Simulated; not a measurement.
The gradient vanishes at this geometry of [YH2]+ (point group D∞h).

```xyz
3

Y      0.0000     0.0000     0.0000
H      0.0000     0.0000     2.0149
H      0.0000     0.0000    -2.0149
```
Charge +1, spin multiplicity 1.

Is this stationary point a minimum or a saddle point for Hartree-Fock/def2-TZVP with def2 ECPs, restricted as run? Give the evidence from the Hessian.

Saddle of order 2, 673i, 673i cm⁻¹. Vibrational wavenumbers (cm⁻¹): 673i, 673i, 1451, 1663. The lowest imaginary mode moves mainly H2, H3. Stepping along it and relaxing lowers the energy by 17.5 kcal/mol: the bonds are kept, in a shape that is bent, 113° (that point against this one: H–Y 1.91 against 2.01 Å; sorted bond angles differing by up to 67°), and the point group is then C2v (minimum).
